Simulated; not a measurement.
Final energies of [silanone]+ in kcal/mol relative to the state "doublet", each level at its own relaxed geometry (unnamed code in def2-TZVP; correlated levels with the program's default frozen cores; the program runs unrestricted). A star marks a level that ends at another structure (bonds, symmetry or shape) than CCSD(T). An optimiser finds the nearest stationary point, so a lower structure may exist.

The multiplicity alone is fixed; the levels may sit in different spatial states of the open shells.

CCSD(T) started from a stationary point reached with PBE0/def2-TZVP, and so inherits that basin.

The structure taken as zero, at frozen-core CCSD(T)/def2-TZVP:

```xyz
4

Si     0.0154    -0.0905     0.0010
O     -0.2558     1.5013    -0.0128
H     -1.1894    -0.9288    -0.0139
H      1.4299    -0.4821     0.0257
```
Charge +1, spin multiplicity 2.

```tsv
state	ends at CCSD(T) as	PBE	r2SCAN	B3LYP (VWN5)	PBE0	CCSD(T)
quartet	bonds of the start (Cs)	78.7*	77.3*	83.0*	81.4*	86.1
doublet	bonds of the start (C2v)	0.0	0.0	0.0	0.0	0.0
```

* quartet, PBE: same bonds (Cs); against CCSD(T): O–Si 1.73 against 1.98 Å; H–Si 1.58 against 1.48 Å; sorted bond angles differing by up to 24°, perhaps another electronic state.
* quartet, r2SCAN: same bonds (Cs); against CCSD(T): O–Si 1.70 against 1.98 Å; H–Si 1.57 against 1.48 Å; sorted bond angles differing by up to 29°, perhaps another electronic state.
* quartet, B3LYP (VWN5): same bonds (Cs); against CCSD(T): O–Si 1.75 against 1.98 Å; H–Si 1.55 against 1.48 Å; sorted bond angles differing by up to 18°, perhaps another electronic state.
* quartet, PBE0: same bonds (C1); against CCSD(T): O–Si 1.75 against 1.98 Å; H–Si 1.52/1.58 against 1.48 Å; sorted bond angles differing by up to 16°, perhaps another electronic state.
